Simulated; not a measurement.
Reactions of H₅NOSSn, SMILES `[NH2][SnH]([OH])[SH]`.

Calculated with an electronic-structure code (gas phase, PBE0-D4/def2-TZVP geometries, no zero-point term in ΔE). CCSD(T)/CBS is the MP2 limit (def2-TZVPP, def2-QZVPP) plus CCSD(T) − MP2 in def2-TZVPP, frozen cores. This one scheme is used for every species, atoms too. Functionals use def2-TZVPP. No spin–orbit coupling; open shells (•) take unrestricted orbitals. Spin–orbit coupling would lower the free atoms: a little for O, S; strongly for Sn. def2 core potentials past Kr. For Sn outer-core shells are correlated without core-valence functions, so the limit isn't a true one: a few kJ/mol of doubt a bond, and 10 to 20 or more in all where bonds break to atoms. Each species was taken in one conformer, which may not be the lowest.

```json
{"reaction": "`[NH2][SnH]([OH])[SH]` + `F[SiH3]` → `[NH2][SnH]([OH])[SiH2]F` + H₂S", "PBE-D4 (eV)": "0.46", "B2PLYP (eV)": "0.58", "CCSD(T)/CBS(def2) (eV)": "0.58"}
{"reaction": "`[NH2][SnH]([OH])[SH]` + H₂ → `[OH][SnH2][SH]` + NH₃", "PBE-D4 (eV)": "-0.18", "B2PLYP (eV)": "-0.21", "CCSD(T)/CBS(def2) (eV)": "-0.14"}
{"reaction": "`[NH2][SnH]([OH])[SH]` + CH₄ → `[CH3][SnH]([OH])[SH]` + NH₃", "PBE-D4 (eV)": "0.14", "B2PLYP (eV)": "0.17", "CCSD(T)/CBS(def2) (eV)": "0.13"}
{"reaction": "`[NH2][SnH]([OH])[SH]` → H₂O + `[NH2][Sn][SH]`", "PBE-D4 (eV)": "-0.28", "B2PLYP (eV)": "-0.28", "CCSD(T)/CBS(def2) (eV)": "-0.11"}
{"reaction": "`[NH2][SnH]([OH])[SH]` + HCl → `[NH2][SnH]([OH])[Cl]` + H₂S", "PBE-D4 (eV)": "-0.33", "B2PLYP (eV)": "-0.39", "CCSD(T)/CBS(def2) (eV)": "-0.36"}
{"reaction": "`[NH2][SnH]([OH])[SH]` + H₂ → `[NH2][SnH2][OH]` + H₂S", "PBE-D4 (eV)": "0.63", "B2PLYP (eV)": "0.54", "CCSD(T)/CBS(def2) (eV)": "0.61"}
{"reaction": "`[NH2][SnH]([OH])[SH]` → `[NH2][Sn][OH]` + H₂S", "PBE-D4 (eV)": "0.17", "B2PLYP (eV)": "0.08", "CCSD(T)/CBS(def2) (eV)": "0.31"}
{"reaction": "`[NH2][SnH]([OH])[SH]` → 5 H• + N• + O• + S• + Sn•", "PBE-D4 (eV)": "28.73", "B2PLYP (eV)": "27.79", "CCSD(T)/CBS(def2) (eV)": "28.61"}
{"reaction": "`[NH2][SnH]([OH])[SH]` + H–F → `[NH2][SnH]([OH])[F]` + H₂S", "PBE-D4 (eV)": "0.00", "B2PLYP (eV)": "-0.10", "CCSD(T)/CBS(def2) (eV)": "0.00"}
{"reaction": "`[NH2][SnH]([OH])[SH]` + CH₄ → `[CH3][SnH]([NH2])[OH]` + H₂S", "PBE-D4 (eV)": "0.92", "B2PLYP (eV)": "0.88", "CCSD(T)/CBS(def2) (eV)": "0.84"}
```

Largest T1 diagnostic: 0.017, for `[NH2][Sn][OH]`.

Wall-clock times of runs on species here (2 to 11 atoms): PBE-D4/def2-TZVPP single point (18 runs), 0.1 to 4.1 s each on 2 to 4 threads; CCSD(T)/def2-QZVPP single point (8 runs), 0.15 to 13 s each on 2 threads; MP2/def2-QZVPP single point (10 runs), 2.9 to 29 s each on 2 to 4 threads, plus one NVIDIA H100 GPU for one of the runs; PBE0-D4/def2-TZVP vibrational analysis (16 runs), 0.15 s to 3.1 min each on 2 to 4 threads. They ran on various AMD EPYC, Arm Neoverse and Intel Xeon processors (where recorded). Some hosts and some GPUs were shared with other jobs. The program was a development build.
